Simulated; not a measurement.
Valence configurations of Mc I (all share [Rn]). Method: scalar-relativistic Kohn-Sham, r2SCAN, spin-polarised, spherical densities, finite nucleus; open shells are filled with parallel spins first (spin-orbit coupling, left out, can overturn this in heavy ions); meta-GGA in the generalised Kohn-Sham scheme; Fermi nuclear charge, rms radius 6.1 fm (estimated from 0.836 A^(1/3) + 0.57 fm); computed with a radial shooting solver on a logarithmic mesh with Libxc functionals. Energies are relative to 5f14 6d10 7s2 7p3; eigenvalues in eV for spin up.

[
 {"valence": "5f14 6d10 7s2 7p3", "E (eV)": "0.000", "moment (Bohr magnetons)": "3", "e(5f)": "-113.36", "e(6d)": "-22.241", "e(7p)": "-5.137", "e(7s)": "-19.475"},
 {"valence": "5f14 6d10 7s1.5 7p3.5", "E (eV)": "7.694", "moment (Bohr magnetons)": "3", "e(5f)": "-114.64", "e(6d)": "-23.454", "e(7p)": "-5.585", "e(7s)": "-20.479"},
 {"valence": "5f14 6d9.5 7s2 7p3.5", "E (eV)": "9.930", "moment (Bohr magnetons)": "3", "e(5f)": "-115.91", "e(6d)": "-24.252", "e(7p)": "-5.603", "e(7s)": "-20.708"},
 {"valence": "5f14 6d10 7s1 7p4", "E (eV)": "15.282", "moment (Bohr magnetons)": "3", "e(5f)": "-115.87", "e(6d)": "-24.625", "e(7p)": "-6.003", "e(7s)": "-21.445"},
 {"valence": "5f14 6d9 7s2 7p4", "E (eV)": "20.199", "moment (Bohr magnetons)": "3", "e(5f)": "-118.38", "e(6d)": "-26.187", "e(7p)": "-6.000", "e(7s)": "-21.859"},
 {"valence": "5f14 6d9 7s1 7p5", "E (eV)": "36.031", "moment (Bohr magnetons)": "3", "e(5f)": "-120.71", "e(6d)": "-28.371", "e(7p)": "-6.742", "e(7s)": "-23.638"},
 {"valence": "5f14 6d8 7s2 7p5", "E (eV)": "41.742", "moment (Bohr magnetons)": "3", "e(5f)": "-123.20", "e(6d)": "-29.893", "e(7p)": "-6.682", "e(7s)": "-23.981"},
 {"valence": "5f13.5 6d10 7s2 7p3.5", "E (eV)": "56.650", "moment (Bohr magnetons)": "3", "e(5f)": "-119.79", "e(6d)": "-24.790", "e(7p)": "-5.611", "e(7s)": "-20.798"},
 {"valence": "5f13 6d10 7s2 7p4", "E (eV)": "115.71", "moment (Bohr magnetons)": "3", "e(5f)": "-126.20", "e(6d)": "-27.296", "e(7p)": "-6.017", "e(7s)": "-22.046"},
 {"valence": "5f12 6d10 7s2 7p5", "E (eV)": "241.24", "moment (Bohr magnetons)": "3", "e(5f)": "-139.01", "e(6d)": "-32.243", "e(7p)": "-6.726", "e(7s)": "-24.388"}
]

A standard periodic table (an extrapolation for this element) lists [Rn] 5f14 6d10 7s2 7p3 as the ground configuration; this level of theory agrees among the configurations tried. The energies are those of spherical high-spin densities, not of single terms.

Timing: 10 timed runs behind this took 0.33 to 0.34 s of wall time each (median 0.34 s), on one thread of Arm Neoverse V2. The hosts were shared, so the times are rough.
